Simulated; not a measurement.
Process, species as SMILES: CC[O][GeH2] → CC[O][GeH2-] (an electron is taken up)
Each molecule is optimised on its own at B3LYP-D3(BJ)/def2-TZVP, one conformer each, not searched for the lowest.
Geometry of the first species:
SMILES: CC[O][GeH2]
```xyz
11

C     -2.4790    -0.1652     0.1334
C     -1.2986    -0.4245     1.0535
O     -0.1487    -0.8556     0.3376
Ge     0.9791     0.3279    -0.4048
H     -2.2632     0.6573    -0.5524
H     -2.7014    -1.0538    -0.4589
H     -3.3661     0.0981     0.7139
H     -1.5386    -1.2271     1.7567
H     -1.0729     0.4715     1.6458
H      2.2655    -0.5109    -0.6323
H      1.2017     1.4545     0.6576
```
Charge 0, spin multiplicity 2.

Wanted: adiabatic electron affinity (electronic energy difference), positive where the reaction releases energy, in eV. Correlated levels leave the core frozen unless marked. Open shells are spin-unrestricted. No spin-orbit coupling. Frozen are the shells of the preceding noble gas and the d and f shells that filled before the atom's block. No relativistic terms. Anions need diffuse functions: aug- sets have them; def2-D sets add few; the other sets have none. CBS(X,Y): correlation extrapolated as X^-3; Hartree-Fock from the larger set. The bracket is a focal-point correction in the basis named.

| level | program | adiabatic electron affinity (eV) |
|---|---|---|
| PBE-D4/def2-TZVPD | unnamed code + dftd4 | [?] |
| revPBE-D3(BJ)/def2-TZVPD | unnamed code + dftd3 | 1.66 |
| B97M-V/def2-TZVPD | unnamed code | 1.76 |
| PBE0-D3(BJ)/def2-TZVP | unnamed code + dftd3 | [?] |
| SCS-MP2/cc-pVDZ | unnamed code | 1.21 |
| RI-MP2/CBS(aug-cc-pVTZ,aug-cc-pVQZ)+[CCSD(T)-MP2]/aug-cc-pVTZ | unnamed code | 1.76 |

**Question.** What belongs in the gaps?

**Answer.** 
- PBE-D4/def2-TZVPD, adiabatic electron affinity (eV): 1.75
- PBE0-D3(BJ)/def2-TZVP, adiabatic electron affinity (eV): 1.54
